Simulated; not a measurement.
Results at the PBE0-D4/def2-TZVP geometry: HOMO–LUMO gap (PBE/def2-TZVPP) 3.52 eV; HOMO–LUMO gap (PBE0/def2-TZVPP) 5.80 eV; HOMO energy (PBE/def2-TZVPP) -4.86 eV.

Each molecule was computed in one conformer, which needn't be the lowest.

Task: Which molecule gave them?
A. `CC#[N+][Cu-][OH]`
B. `C[S+](C)[Cu-][N]([SiH3])[SiH3]`
C. `CC#[N+][Cu-][NH2]`
D. `Cn1ccn(C)[c+]1[Cu-][Cl]`

Result: D. The others give `C[S+](C)[Cu-][N]([SiH3])[SiH3]`: 3.39, 5.49, -4.89; `CC#[N+][Cu-][OH]`: 2.95, 5.18, -4.48; `CC#[N+][Cu-][NH2]`: 2.40, 4.35, -3.83.

Wall times of runs on species here: PBE0-D4/def2-TZVP vibrational analysis (2 runs), 82 s to 1.7 min each. They ran on 4 threads of Arm Neoverse V2 or Intel Xeon 6975P-C. Shared hosts; development build.
